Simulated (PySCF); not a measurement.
C$_{7}$H$_{8}$O, charge +1, doublet (typed; the unrestricted solution is spin-contaminated), geometry from GFN2-xTB (a state made from the parent by changing its charge; the spin is typed, not shown lowest); HF/6-31G (PySCF).

Starting point, a job that works:

PySCF was given this input:
```python
from pyscf import gto, scf

mol = gto.Mole()
mol.atom = '''
    C    -2.799949    0.220933   -0.152618
    O    -1.651596   -0.428806   -0.640597
    C    -0.442011   -0.171020   -0.226840
    C     0.595876   -0.940413   -0.847247
    C     1.902987   -0.749865   -0.486806
    C     2.228087    0.199474    0.490990
    C     1.220888    0.961418    1.108118
    C    -0.095191    0.789674    0.765008
    H    -3.642640   -0.212516   -0.690846
    H    -2.926894    0.057316    0.922729
    H    -2.760133    1.299389   -0.338642
    H     0.306282   -1.661941   -1.596022
    H     2.684315   -1.329265   -0.954044
    H     3.259384    0.349054    0.774625
    H     1.490285    1.688228    1.859425
    H    -0.861957    1.378972    1.243919
'''
mol.basis = '6-31g'
mol.charge = 1
mol.spin = 1
mol.verbose = 4
mol.build()

mf = scf.UHF(mol)
mf.kernel()
```

It converges to -344.19308 Eh.

Edit:
```diff
 mol.basis = '6-31g'
-mol.charge = 1
+mol.charge = 2
 mol.spin = 1
```

Q: What happens when this is run?

A: The charge was typed as 2. The program stops before any SCF cycle: `RuntimeError: Electron number 56 and spin 1 are not consistent`.

Edit:
```diff
 mol.spin = 1
+mol.max_memory = 4
 mol.build()
```

Q: What does the program do after this edit?

A: max_memory was typed in GB, but PySCF reads MB. The program accepts it and gives the same energy as the correct input, -344.19308 Eh, so here the slip does no harm.

Edit:
```diff
 mol.atom = '''
-    C    -2.799949    0.220933   -0.152618
-    O    -1.651596   -0.428806   -0.640597
-    C    -0.442011   -0.171020   -0.226840
-    C     0.595876   -0.940413   -0.847247
-    C     1.902987   -0.749865   -0.486806
-    C     2.228087    0.199474    0.490990
-    C     1.220888    0.961418    1.108118
-    C    -0.095191    0.789674    0.765008
-    H    -3.642640   -0.212516   -0.690846
-    H    -2.926894    0.057316    0.922729
-    H    -2.760133    1.299389   -0.338642
-    H     0.306282   -1.661941   -1.596022
-    H     2.684315   -1.329265   -0.954044
-    H     3.259384    0.349054    0.774625
-    H     1.490285    1.688228    1.859425
-    H    -0.861957    1.378972    1.243919
+C    -2.79994876    0.22093323   -0.15261839
+O    -1.65159586   -0.42880563   -0.64059700
+C    -0.44201099   -0.17101984   -0.22684011
+C     0.59587571   -0.94041302   -0.84724677
+C     1.90298651   -0.74986514   -0.48680554
+C     2.22808724    0.19947437    0.49099026
+C     1.22088842    0.96141785    1.10811833
+C    -0.09519077    0.78967394    0.76500770
+H    -3.64264016   -0.21251619   -0.69084568
+H    -2.92689406    0.05731604    0.92272892
+H    -2.76013255    1.29938922   -0.33864226
+H     0.30628205   -1.66194137   -1.59602248
+Hh     2.68431497   -1.32926502   -0.95404432
+H     3.25938376    0.34905374    0.77462531
+H     1.49028531    1.68822815    1.85942502
+H    -0.86195654    1.37897221    1.24391872
 '''
```

Q: What happens when this is run?

A: The element symbol of atom 13 was typed as Hh. The program stops before any SCF cycle: `RuntimeError: Unsupported atom symbol HH`.

Edit:
```diff
 mol.atom = '''
-    C    -2.799949    0.220933   -0.152618
-    O    -1.651596   -0.428806   -0.640597
-    C    -0.442011   -0.171020   -0.226840
-    C     0.595876   -0.940413   -0.847247
-    C     1.902987   -0.749865   -0.486806
-    C     2.228087    0.199474    0.490990
-    C     1.220888    0.961418    1.108118
-    C    -0.095191    0.789674    0.765008
-    H    -3.642640   -0.212516   -0.690846
-    H    -2.926894    0.057316    0.922729
-    H    -2.760133    1.299389   -0.338642
-    H     0.306282   -1.661941   -1.596022
-    H     2.684315   -1.329265   -0.954044
-    H     3.259384    0.349054    0.774625
-    H     1.490285    1.688228    1.859425
-    H    -0.861957    1.378972    1.243919
+C    -2.79994876    0.22093323   -0.15261839
+O    -1.65159586   -0.42880563   -0.64059700
+C    -0.44201099   -0.17101984   -0.22684011
+C     0.59587571   -0.94041302   -0.84724677
+C     1.90298651   -0.74986514   -0.48680554
+C     2.22808724    0.19947437    0.49099026
+C     1.22088842    0.96141785    1.10811833
+C    -0.09519077    0.78967394    0.76500770
+H    -3.64264016   -0.21251619   -0.69084568
+H    -2.92689406    0.05731604    0.92272892
+H    -2.76013255    1.29938922   -0.33864226
+H     0.30628205   -1.66194137   -1.59602248
+H     2,68431497   -1.32926502   -0.95404432
+H     3.25938376    0.34905374    0.77462531
+H     1.49028531    1.68822815    1.85942502
+H    -0.86195654    1.37897221    1.24391872
 '''
```

Q: What happens when this is run?

A: A coordinate of atom 13 has a decimal comma. The run ends without an error, but with the wrong result: -343.94575 Eh against -344.19308 Eh for the correct input (155.2 kcal/mol). Signs: nuclear repulsion 335.21 Eh in place of 346.22 Eh; <S^2> 0.75 in place of 1.04.

Edit:
```diff
 mol.charge = 1
-mol.spin = 1
 mol.build()
```

Q: What happens when this is run?

A: spin was left out for an open shell. The program stops before any SCF cycle: `RuntimeError: Electron number 57 and spin 0 are not consistent`.
